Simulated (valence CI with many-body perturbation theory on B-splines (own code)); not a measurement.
## Fl64+: key properties

Level of theory: valence CI with perturbative core correlation (CI+MBPT): four valence electrons over a frozen Dirac-Fock core [Kr] 4d10, a basis of 8 s, 8 p, 9 d, 9 f, 6 g, 3 h, 2 i functions for each j, with the one-electron correlation potential Σ1, the two-electron term Σ2, the three-electron term Σ3, Breit, model QED; selected CI, second order for the rest, scaled by the run's own slope (own B-spline code, finite nucleus).

No measured spectrum was set against this ion. As an estimate, large intervals hold to a few tenths of a per cent, small ones and those within an open d or f shell to about a per cent. Only levels of the ground parity were solved; by the run's estimate the other parity begins above the list, which can be wrong where configurations are misplaced. The start configuration was taken from a lighter ion of the sequence.

Levels are named by their leading jj configuration (3d3/2^4 stands for four electrons in 3d with j = 3/2), which in mixed levels can hold well under half, so a name can repeat and another be missing.

Rates and lifetimes use the calculated energies. Strong lines usually hold to 10 to 20 %, long lifetimes can be off by a factor of two.

Problem. What is the ground level?

Solution. (4f5/2^4) J=4, composition 41 % 4f4 3H + 32 % 4f4 5I + 11 % 4f4 1G, g = 0.800.

Problem. Name the longest-lived excited levels whose lifetime is computed, and their main decay.

Solution. (4f5/2^4) J=2 at 60466 cm⁻¹ lives 22.1 s, mostly by E2 to (4f5/2^4) J=4; (4f5/2^3 4f7/2) J=8 at 416530 cm⁻¹ lives 2.78 s, mostly by M1 to (4f5/2^3 4f7/2) J=7; (4f5/2^3 4f7/2) J=7 at 412720 cm⁻¹ lives 483 ms, mostly by M1 to (4f5/2^3 4f7/2) J=6.

Problem. What is the ionisation energy?

Solution. 4291.6 eV.

Problem. How well does LS coupling describe the low levels?

Solution. Among the lowest 20 levels the leading LS term, summed over configurations, holds 39 % on average. For single configurations the figures are 39 % in LS and 98 % in jj coupling. Terms mix most in the J = 5 level at 468910 cm⁻¹, where the leading one holds 25 %.

Time and hardware: the calculation behind this took 3.7 min of wall time on one thread of Intel Xeon at 2.3 GHz. The host was shared, so the time is rough.
